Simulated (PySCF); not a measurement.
## The potential of point charges around `N#C[Si@@H]1C[C@H](F)OC[C@@H]1F`

Species: `N#C[Si@@H]1C[C@H](F)OC[C@@H]1F`. Coordinates (PBE0-D3(BJ)/def2-SVP, Å) and charges (e) from the PBE0/pcSseg-1 density (PySCF):

```
atom       x       y       z  Mulliken      IAO  Hirshfeld  ESP-fitted
  N1  -0.200   3.254   1.124   -0.1965  -0.1788    -0.1849     -0.3849
  C2  -0.071   2.400   0.350   -0.1915  -0.1583    -0.0360     +0.2143
 Si3   0.145   1.040  -0.896   +0.8660  +0.8907    +0.3939     +0.3969
  C4  -1.327  -0.132  -0.884   -0.5654  -0.5823    -0.1712     -0.4593
  C5  -1.293  -1.047   0.336   +0.4046  +0.3594    +0.1319     +0.3628
  F6  -1.591  -0.293   1.445   -0.3156  -0.3237    -0.0981     -0.2221
  O7  -0.092  -1.703   0.519   -0.5000  -0.3874    -0.1377     -0.4201
  C8   1.017  -0.912   0.897   +0.0311  -0.0773    -0.0088     +0.0761
  C9   1.545  -0.080  -0.270   -0.0964  -0.0969    -0.0296     +0.0882
 F10   2.648   0.634   0.147   -0.3192  -0.3115    -0.1055     -0.2578
 H11   0.391   1.680  -2.215   -0.0185  -0.0904    -0.0549     -0.0744
 H12  -1.259  -0.755  -1.791   +0.1676  +0.1654    +0.0547     +0.1566
 H13  -2.289   0.401  -0.923   +0.1773  +0.1726    +0.0558     +0.1533
 H14  -2.053  -1.842   0.261   +0.1249  +0.1600    +0.0539     +0.0944
 H15   0.763  -0.255   1.746   +0.1486  +0.1469    +0.0370     +0.0856
 H16   1.797  -1.610   1.235   +0.1435  +0.1666    +0.0555     +0.0962
 H17   1.851  -0.767  -1.081   +0.1394  +0.1449    +0.0439     +0.0940
```

Points outside the species (Å): A (4.7, -3.0, -0.9); B (-1.7, 5.5, 0.3); C (1.1, -1.5, -4.8); D (-6.0, -3.8, 2.8).

Find the potential V = 14.3996 V·Å × Σ q/r of each set of charges at these points.

In volts:

| point | nearest atom | distance (Å) | Mulliken | IAO | Hirshfeld | ESP-fitted |
| --- | --- | --- | --- | --- | --- | --- |
| A | H17 | 3.62 | +0.101 | +0.104 | +0.099 | +0.184 |
| B | N1 | 2.82 | -0.498 | -0.454 | -0.423 | -0.578 |
| C | H17 | 3.86 | +0.658 | +0.586 | +0.303 | +0.433 |
| D | H14 | 5.09 | +0.002 | +0.039 | +0.054 | +0.061 |

How far are the other sets from the ESP-fitted one at these points?

Root-mean-square difference: IAO 0.107 V, Hirshfeld 0.110 V, Mulliken 0.130 V. The ESP scheme fits charges at the nuclei, held to the total charge, to the electrostatic potential on points at 1.4 to 2.0 times the van der Waals radii.

What energy would a point charge of +2 e have at B in the field of the ESP charges, leaving out polarisation?

-1.156 eV = -111.5 kJ/mol, an attraction.

Geometry: PBE0-D3(BJ)/def2-SVP, one conformer, isolated molecule.

The PBE0/pcSseg-1 NMR shielding run behind this (17 atoms in its input) took 87 s on one thread of Arm Neoverse N1, with a peak memory of 0.98 GiB. The host was shared with other jobs, which can slow a run.
